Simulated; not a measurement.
Job for B(H)(Me)2(HNMe2) (C4H14BN), SMILES CBC.CNC (of its parts, which are bonded in the computed structure), neutral, multiplicity 1, PBE0-D3(BJ)/def2-SVP.

Input:
```yaml
crystal:
  periodic: [false, false, false]
  atoms:
    - {symbol: B, position_ang: [0.87582372, 0.43839528, 0.10402703]}
    - {symbol: H, position_ang: [1.90711053, -0.09255180, -0.18932091]}
    - {symbol: C, position_ang: [0.89040798, 0.99035422, 1.63302139]}
    - {symbol: H, position_ang: [1.71036867, 1.69211099, 1.76758644]}
    - {symbol: H, position_ang: [1.04214516, 0.19729601, 2.36934654]}
    - {symbol: H, position_ang: [-0.01640366, 1.52521966, 1.91663030]}
    - {symbol: C, position_ang: [0.40584968, 1.55502570, -0.97325038]}
    - {symbol: H, position_ang: [1.18994195, 2.30029988, -1.08834150]}
    - {symbol: H, position_ang: [-0.48990848, 2.09762134, -0.67273831]}
    - {symbol: H, position_ang: [0.22420680, 1.14998116, -1.96963002]}
    - {symbol: C, position_ang: [-0.08018203, -1.70053372, -1.06650665]}
    - {symbol: N, position_ang: [-0.22783111, -0.82594828, 0.09115382]}
    - {symbol: C, position_ang: [-1.61432401, -0.40164769, 0.24703294]}
    - {symbol: H, position_ang: [-0.75625901, -2.55813278, -1.01005934]}
    - {symbol: H, position_ang: [-0.30113115, -1.13319048, -1.96811779]}
    - {symbol: H, position_ang: [0.94626476, -2.05268227, -1.12807400]}
    - {symbol: H, position_ang: [0.04446310, -1.34192690, 0.92437826]}
    - {symbol: H, position_ang: [-2.28368598, -1.25869370, 0.36241273]}
    - {symbol: H, position_ang: [-1.91186360, 0.16412429, -0.63270738]}
    - {symbol: H, position_ang: [-1.70005976, 0.24099502, 1.11863920]}
basis:
  gaussian:
    orbitals: def2-SVP
hamiltonian:
  xc: pbe0
  dispersion: d3bj
relax: {f_tol: 0.002, max_steps: 200}
```

It prints:

```
WARN dft: RAYON_NUM_THREADS=2 ignored (pool sized by the plan → 2); use --threads N
Functional definition: PBE0
integrals: 0.18 GiB planned
1757 factors; integrals over basis functions are off by at most 2.8e-4 eV
mean field: 0.96 GiB planned
mean field evaluation 1: about -6518.8666 eV, gradient 6.8e1 eV
mean field evaluation 2: about -6515.6446 eV, gradient 7.5e1 eV
mean field evaluation 4: about -6530.4308 eV, gradient 3.1e0 eV
mean field evaluation 8: about -6530.5011 eV, gradient 1.7e-1 eV
mean field evaluation 16: about -6530.5012 eV, gradient 1.0e-5 eV
mean field -6530.50119001 eV, -239.9914922001 hartree, gradient 1.0e-5 eV, S^2 0.000000; 0 other end points of the search recorded, 0 dependent functions left out
the calculation of the forces begins
reference -6530.50122010 eV, -239.9914933058 hartree; 25, 25 occupied and 129, 129 virtual orbitals, 1757 factors
relax step   1: F+E_penalty+E_count = -6530.89926396 eV  Δ(F+E_penalty+E_count) = +0.000e0 eV  max|allowed force component| = 8.234e-1 eV/Å  Δτ_max = 0.0000 Å  (27 SCF iters, accepted)
these checks for a lower state are left out or cut short: starts, cluster_reference, orbital_swaps, neighbouring_geometries, increment
integrals: 0.18 GiB planned
1757 factors; integrals over basis functions are off by at most 2.9e-4 eV
mean field: 0.96 GiB planned
mean field -6530.55969694 eV, -239.9936422904 hartree, gradient 1.7e-5 eV, S^2 0.000000; 0 other end points of the search recorded, 0 dependent functions left out
the calculation of the forces begins
reference -6530.55972707 eV, -239.9936433974 hartree; 25, 25 occupied and 129, 129 virtual orbitals, 1757 factors
relax step   2: F+E_penalty+E_count = -6530.95586718 eV  Δ(F+E_penalty+E_count) = -5.660e-2 eV  max|allowed force component| = 2.739e-1 eV/Å  Δτ_max = 0.0467 Å  (27 SCF iters, accepted)
these checks for a lower state are left out or cut short: starts, cluster_reference, orbital_swaps, neighbouring_geometries, increment
integrals: 0.18 GiB planned
1757 factors; integrals over basis functions are off by at most 2.9e-4 eV
mean field: 0.96 GiB planned
mean field -6530.56730524 eV, -239.9939218900 hartree, gradient 1.7e-5 eV, S^2 0.000000; 0 other end points of the search recorded, 0 dependent functions left out
the calculation of the forces begins
reference -6530.56733538 eV, -239.9939229978 hartree; 25, 25 occupied and 129, 129 virtual orbitals, 1757 factors
relax step   3: F+E_penalty+E_count = -6530.96269130 eV  Δ(F+E_penalty+E_count) = -6.824e-3 eV  max|allowed force component| = 5.802e-2 eV/Å  Δτ_max = 0.0423 Å  (29 SCF iters, accepted)
these checks for a lower state are left out or cut short: starts, cluster_reference, orbital_swaps, neighbouring_geometries, increment
integrals: 0.18 GiB planned
1757 factors; integrals over basis functions are off by at most 2.9e-4 eV
mean field: 0.96 GiB planned
mean field evaluation 32: about -6530.5144 eV, gradient 6.4e-1 eV
mean field -6530.56794085 eV, -239.9939452483 hartree, gradient 1.9e-5 eV, S^2 0.000000; 0 other end points of the search recorded, 0 dependent functions left out
the calculation of the forces begins
reference -6530.56797098 eV, -239.9939463556 hartree; 25, 25 occupied and 129, 129 virtual orbitals, 1757 factors
relax step   4: F+E_penalty+E_count = -6530.96358306 eV  Δ(F+E_penalty+E_count) = -8.918e-4 eV  max|allowed force component| = 2.103e-2 eV/Å  Δτ_max = 0.0172 Å  (22 SCF iters, accepted)
these checks for a lower state are left out or cut short: starts, cluster_reference, orbital_swaps, neighbouring_geometries, increment
integrals: 0.18 GiB planned
1757 factors; integrals over basis functions are off by at most 2.9e-4 eV
mean field: 0.96 GiB planned
mean field -6530.56828364 eV, -239.9939578455 hartree, gradient 1.7e-5 eV, S^2 0.000000; 0 other end points of the search recorded, 0 dependent functions left out
the calculation of the forces begins
reference -6530.56831375 eV, -239.9939589523 hartree; 25, 25 occupied and 129, 129 virtual orbitals, 1757 factors
relax step   5: F+E_penalty+E_count = -6530.96419052 eV  Δ(F+E_penalty+E_count) = -6.075e-4 eV  max|allowed force component| = 3.549e-2 eV/Å  Δτ_max = 0.0368 Å  (27 SCF iters, accepted)
these checks for a lower state are left out or cut short: starts, cluster_reference, orbital_swaps, neighbouring_geometries, increment
integrals: 0.18 GiB planned
1757 factors; integrals over basis functions are off by at most 2.9e-4 eV
mean field: 0.96 GiB planned
mean field -6530.56924722 eV, -239.9939932566 hartree, gradient 1.6e-5 eV, S^2 0.000000; 0 other end points of the search recorded, 0 dependent functions left out
the calculation of the forces begins
reference -6530.56927733 eV, -239.9939943631 hartree; 25, 25 occupied and 129, 129 virtual orbitals, 1757 factors
relax step   6: F+E_penalty+E_count = -6530.96509066 eV  Δ(F+E_penalty+E_count) = -9.001e-4 eV  max|allowed force component| = 1.476e-2 eV/Å  Δτ_max = 0.0604 Å  (28 SCF iters, accepted)
these checks for a lower state are left out or cut short: starts, cluster_reference, orbital_swaps, neighbouring_geometries, increment
integrals: 0.18 GiB planned
1757 factors; integrals over basis functions are off by at most 3.0e-4 eV
mean field: 0.96 GiB planned
mean field -6530.56922319 eV, -239.9939923736 hartree, gradient 1.7e-5 eV, S^2 0.000000; 0 other end points of the search recorded, 0 dependent functions left out
the calculation of the forces begins
reference -6530.56925330 eV, -239.9939934799 hartree; 25, 25 occupied and 129, 129 virtual orbitals, 1757 factors
relax step   7: F+E_penalty+E_count = -6530.96531287 eV  Δ(F+E_penalty+E_count) = -2.222e-4 eV  max|allowed force component| = 2.015e-2 eV/Å  Δτ_max = 0.0430 Å  (28 SCF iters, accepted)
these checks for a lower state are left out or cut short: starts, cluster_reference, orbital_swaps, neighbouring_geometries, increment
integrals: 0.18 GiB planned
1757 factors; integrals over basis functions are off by at most 3.0e-4 eV
mean field: 0.96 GiB planned
mean field evaluation 64: about -6530.5695 eV, gradient 1.1e-5 eV
mean field -6530.56946710 eV, -239.9940013370 hartree, gradient 1.1e-5 eV, S^2 0.000000; 0 other end points of the search recorded, 0 dependent functions left out
the calculation of the forces begins
reference -6530.56949721 eV, -239.9940024436 hartree; 25, 25 occupied and 129, 129 virtual orbitals, 1757 factors
relax step   8: F+E_penalty+E_count = -6530.96542566 eV  Δ(F+E_penalty+E_count) = -1.128e-4 eV  max|allowed force component| = 1.222e-2 eV/Å  Δτ_max = 0.0070 Å  (22 SCF iters, accepted)
these checks for a lower state are left out or cut short: starts, cluster_reference, orbital_swaps, neighbouring_geometries, increment
integrals: 0.18 GiB planned
1757 factors; integrals over basis functions are off by at most 3.0e-4 eV
mean field: 0.96 GiB planned
mean field -6530.56944109 eV, -239.9940003812 hartree, gradient 9.0e-5 eV, S^2 0.000000; 0 other end points of the search recorded, 0 dependent functions left out
the calculation of the forces begins
reference -6530.56947120 eV, -239.9940014878 hartree; 25, 25 occupied and 129, 129 virtual orbitals, 1757 factors
relax step   9: F+E_penalty+E_count = -6530.96544870 eV  Δ(F+E_penalty+E_count) = -2.304e-5 eV  max|allowed force component| = 3.259e-3 eV/Å  Δτ_max = 0.0024 Å  (19 SCF iters, accepted)
these checks for a lower state are left out or cut short: starts, cluster_reference, orbital_swaps, neighbouring_geometries, increment
integrals: 0.18 GiB planned
1757 factors; integrals over basis functions are off by at most 3.0e-4 eV
mean field: 0.96 GiB planned
mean field -6530.56942083 eV, -239.9939996366 hartree, gradient 3.8e-5 eV, S^2 0.000000; 0 other end points of the search recorded, 0 dependent functions left out
the calculation of the forces begins
reference -6530.56945094 eV, -239.9940007432 hartree; 25, 25 occupied and 129, 129 virtual orbitals, 1757 factors
relax step  10: F+E_penalty+E_count = -6530.96544277 eV  Δ(F+E_penalty+E_count) = +5.935e-6 eV  max|allowed force component| = 1.098e-2 eV/Å  Δτ_max = 0.0015 Å  (19 SCF iters, rejected (line search))
these checks for a lower state are left out or cut short: starts, cluster_reference, orbital_swaps, neighbouring_geometries, increment
integrals: 0.18 GiB planned
1757 factors; integrals over basis functions are off by at most 3.0e-4 eV
mean field: 0.96 GiB planned
mean field -6530.56943579 eV, -239.9940001864 hartree, gradient 2.1e-5 eV, S^2 0.000000; 0 other end points of the search recorded, 0 dependent functions left out
the calculation of the forces begins
reference -6530.56946590 eV, -239.9940012929 hartree; 25, 25 occupied and 129, 129 virtual orbitals, 1757 factors
relax step  11: F+E_penalty+E_count = -6530.96545041 eV  Δ(F+E_penalty+E_count) = -1.709e-6 eV  max|allowed force component| = 2.600e-4 eV/Å  Δτ_max = 0.0007 Å  (18 SCF iters, accepted)
integrals: 0.18 GiB planned
1757 factors; integrals over basis functions are off by at most 3.0e-4 eV
mean field: 0.96 GiB planned
mean field -6530.56943579 eV, -239.9940001864 hartree, gradient 2.1e-5 eV, S^2 0.000000; 1 other end points of the search recorded, 0 dependent functions left out
the calculation of the forces begins
reference -6530.56946590 eV, -239.9940012929 hartree; 25, 25 occupied and 129, 129 virtual orbitals, 1757 factors
Total energy: -6530.96548052 eV, -240.0085545618 hartree
Atom 0 at     0.854283     0.435363     0.123299 Å, force    -0.000098    -0.000127     0.000005 eV/Å
Atom 1 at     1.914439    -0.154609    -0.118395 Å, force     0.000176    -0.000198    -0.000123 eV/Å
Atom 2 at     0.839063     1.029620     1.628434 Å, force     0.000164     0.000260     0.000020 eV/Å
Atom 3 at     1.682088     1.731306     1.741306 Å, force    -0.000140     0.000048     0.000001 eV/Å
Atom 4 at     0.977355     0.266114     2.417930 Å, force     0.000039    -0.000062    -0.000080 eV/Å
Atom 5 at    -0.069953     1.605741     1.882703 Å, force    -0.000110    -0.000015     0.000049 eV/Å
Atom 6 at     0.471097     1.509478    -1.021081 Å, force     0.000004     0.000102    -0.000071 eV/Å
Atom 7 at     1.251664     2.288591    -1.034180 Å, force     0.000022    -0.000019     0.000215 eV/Å
Atom 8 at    -0.480991     2.040987    -0.837873 Å, force    -0.000086    -0.000011    -0.000103 eV/Å
Atom 9 at     0.434406     1.107348    -2.049165 Å, force     0.000101    -0.000030     0.000015 eV/Å
Atom 10 at    -0.110145    -1.653525    -1.121117 Å, force    -0.000075    -0.000171     0.000039 eV/Å
Atom 11 at    -0.233036    -0.837673     0.090057 Å, force     0.000060     0.000004    -0.000009 eV/Å
Atom 12 at    -1.622587    -0.443802     0.343571 Å, force     0.000052    -0.000096    -0.000069 eV/Å
Atom 13 at    -0.759945    -2.541585    -1.072676 Å, force    -0.000057     0.000079     0.000104 eV/Å
Atom 14 at    -0.395224    -1.045373    -1.988899 Å, force     0.000015     0.000074    -0.000044 eV/Å
Atom 15 at     0.937439    -1.954549    -1.240339 Å, force    -0.000052     0.000071     0.000005 eV/Å
Atom 16 at     0.081963    -1.401923     0.881165 Å, force    -0.000030     0.000055    -0.000047 eV/Å
Atom 17 at    -2.281499    -1.323873     0.407120 Å, force     0.000101    -0.000037     0.000019 eV/Å
Atom 18 at    -1.962444     0.202767    -0.475222 Å, force    -0.000023     0.000112     0.000051 eV/Å
Atom 19 at    -1.673039     0.125712     1.278844 Å, force    -0.000064    -0.000041     0.000023 eV/Å
Dipole moment:    -0.665694    -0.752379    -0.039743 e Å
```

Self-consistency was reached.

Cost: around 2.5 core-minutes (rough).
